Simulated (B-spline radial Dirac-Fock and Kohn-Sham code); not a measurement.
Calculated with a B-spline atomic structure program, using Dirac-Fock energy differences between relaxed states, corrected for Breit and QED terms. Free neutral atoms.

Problem. Order these X-ray lines by photon energy, lowest first.
A. Cd Kβ2''
B. Nb Kβ3
C. Md Lγ6
D. Bk Lβ4
E. Po Lβ15
F. Kr Kβ3

Solution. E (13310.5 eV), F (14101.1 eV), B (18604.0 eV), D (19118.9 eV), A (26633.9 eV), C (27277.4 eV).
